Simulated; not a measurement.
Values are calculated unless marked as measured or tabulated.
Hs XII, 97 electrons, occupied as [Xe] 4f14 5d10 5f11 6s1 6p6 7p1 (not the ground configuration). Level of theory: non-relativistic Kohn-Sham, TASK exchange with Perdew-Wang LDA correlation, spin-unpolarised, spherical densities, point nucleus; meta-GGA in the generalised Kohn-Sham scheme; relativity is left out, which matters for an element this heavy (a radial shooting solver on a logarithmic mesh with Libxc functionals).

Radial electron density D(r) = 4 pi r^2 rho(r):

r (bohr)  D(r) (e/bohr)
0.001572          20.21
0.002131          32.91
0.002888          51.36
0.003914          75.71
0.005305          103.4
0.00719           128.0
0.009744          140.7
0.01321           138.0
0.0179            132.5
0.02426           148.7
0.03287           187.8
0.04455           206.8
0.06038           187.1
0.08183           190.3
0.1109            208.5
0.1503            165.7
0.2037            156.6
0.2761            150.1
0.3741            74.84
0.5071            66.47
0.6872            54.26
0.9314            24.72
1.262             11.38
1.711             2.962
2.318            0.9048
3.142            0.2152
4.258          0.008261

D(r) has 5 maxima, at r = 0.0106, 0.0431, 0.107, 0.237, 0.549 bohr, and minima at 0.0175, 0.0692, 0.179, 0.439 bohr, inside which lie 1.88, 11.37, 31.58, 61.99 electrons.

The calculation behind this took 0.19 s (wall time) on one thread (processor not recorded).
